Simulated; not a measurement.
Species: Cf+. Configuration: [Rn] 5f10 7s1. All-electron calculation, Dirac Kohn-Sham, PBE, spin-unpolarised, spherical densities, point nucleus; open shells fill j = l - 1/2 first. Program: a radial shooting solver on a logarithmic mesh with Libxc functionals.

Unscreened Slater integrals over Kohn-Sham orbitals (eV). Large and small components are both included.

integral,value
"F0(7s1/2,7s1/2)",6.8423
"F0(7s1/2,5f7/2)",8.6375
"G3(7s1/2,5f7/2)",0.54334
"F0(7s1/2,5f5/2)",8.6677
"G3(7s1/2,5f5/2)",0.49517
"F0(7s1/2,6p3/2)",8.3492
"G1(7s1/2,6p3/2)",1.0783
"F0(5f7/2,5f7/2)",20.478
"F2(5f7/2,5f7/2)",9.9193
"F4(5f7/2,5f7/2)",6.4066
"F6(5f7/2,5f7/2)",4.6806
"F0(5f7/2,5f5/2)",20.861
"F2(5f7/2,5f5/2)",10.129
"F4(5f7/2,5f5/2)",6.5503
"G2(5f7/2,5f5/2)",10.113
"G4(5f7/2,5f5/2)",6.5423
"G6(5f7/2,5f5/2)",4.7832
"F0(5f7/2,6p3/2)",15.993
"F2(5f7/2,6p3/2)",6.8600
"G2(5f7/2,6p3/2)",4.5177
"G4(5f7/2,6p3/2)",3.2954
"F0(5f5/2,5f5/2)",21.262
"F2(5f5/2,5f5/2)",10.359
"F4(5f5/2,5f5/2)",6.7103
"F0(5f5/2,6p3/2)",16.166
"F2(5f5/2,6p3/2)",6.8085
"G2(5f5/2,6p3/2)",4.3189
"G4(5f5/2,6p3/2)",3.1766
"F0(6p3/2,6p3/2)",14.118
"F2(6p3/2,6p3/2)",7.6751

Time and hardware: the calculation behind this took 0.29 s of wall time on one thread (processor not recorded).
